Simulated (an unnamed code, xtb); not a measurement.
# CHAlF2O: which of two structures lies lower

Structure a is a singlet given by its coordinates and structure b is a singlet given by its coordinates. Both are isolated molecules in the gas phase, relaxed with PBE0-D3(BJ)/def2-SVP.

a (Å):

```yaml
atoms:
  - { symbol: C, position_ang: [0.2876, 1.1525, -1.4550] }
  - { symbol: Al, position_ang: [-0.1163, -0.7096, -1.3019] }
  - { symbol: F, position_ang: [-1.6889, -1.2201, -1.3013] }
  - { symbol: F, position_ang: [1.1034, -1.8258, -1.2940] }
  - { symbol: O, position_ang: [0.2202, 0.8546, -0.2341] }
  - { symbol: H, position_ang: [0.5170, 2.2084, -1.7139] }
```

Close contacts (Å): C1–Al2 1.91, C1–O5 1.26, Al2–F3 1.65, Al2–F4 1.65, Al2–O5 1.92, C1–H6 1.11.

b (Å):

| atom | x (Å) | y (Å) | z (Å) |
| --- | --- | --- | --- |
| C | -0.2717 | -0.2213 | -2.7293 |
| Al | -0.7459 | -0.0567 | 0.6351 |
| F | -2.1869 | -0.8729 | 0.5087 |
| F | -0.8137 | 1.6022 | 0.5859 |
| O | -0.3992 | -0.1807 | -1.6040 |
| H | 0.5535 | -0.7922 | 1.1034 |

Close contacts (Å): C1–O5 1.13, Al2–F3 1.66, Al2–F4 1.66, Al2–O5 2.27, Al2–H6 1.56.

Runs give these differences E(b) − E(a): GFN2-xTB −47.8 kJ/mol; HF/STO-3G −46.0 kJ/mol (at GFN2-xTB geometries); r2SCAN-D4/def2-SVP +22.7 kJ/mol (at GFN2-xTB geometries).

Problem. Estimate E(b) − E(a) at the level CCSD(T)/def2-SVP + ΔMP2/def2-TZVPP.

Solution. Calculated at CCSD(T)/def2-SVP + ΔMP2/def2-TZVPP: E(b) − E(a) = −23.9 kJ/mol, so structure b lies lower.

Level by level:

| level | geometry | E(b) − E(a) (kJ/mol) | departure from the last row (kJ/mol) | job, with rough time for the two |
| --- | --- | --- | --- | --- |
| GFN2-xTB | GFN2-xTB | −47.8 | −23.9 | optimisation |
| HF/STO-3G | GFN2-xTB | −46.0 | −22.1 | single point, 1.8 s |
| r2SCAN-D4/def2-SVP | GFN2-xTB | +22.7 | +46.5 | single point, 11 s |
| PBE0-D3(BJ)/def2-SVP | PBE0-D3(BJ)/def2-SVP | +4.9 | +28.7 | optimisation, 2.1 min |
| HF/def2-SVP | PBE0-D3(BJ)/def2-SVP | −64.5 | −40.6 | part of the CCSD(T) run |
| MP2/def2-SVP | PBE0-D3(BJ)/def2-SVP | −32.3 | −8.4 | part of the CCSD(T) run |
| CCSD(T)/def2-SVP | PBE0-D3(BJ)/def2-SVP | −41.2 | −17.3 | single point |
| CCSD(T)/def2-SVP + ΔMP2/def2-TZVPP | PBE0-D3(BJ)/def2-SVP | −23.9 |  | single point, 51 s |

r2SCAN-D4/def2-SVP, PBE0-D3(BJ)/def2-SVP put the two in the other order. The largest departure from CCSD(T)/def2-SVP + ΔMP2/def2-TZVPP is that of r2SCAN-D4/def2-SVP, 46.5 kJ/mol. The last row adds to CCSD(T) the change of the MP2 difference between the two basis sets, here +17.3 kJ/mol, a large step that makes the value less sure.

With harmonic frequencies from PBE0-D3(BJ)/def2-SVP (ideal gas, rigid rotor, one conformer each, 298.15 K, 1 atm): the zero-point term adds −14.1 kJ/mol; ΔH is −33.8 and ΔG −46.1 kJ/mol.

The correlated steps freeze 9 core orbitals. Programs: unnamed code, xtb 6.7.1; the last row on 1 thread of AMD EPYC (Zen 3) on a shared host.
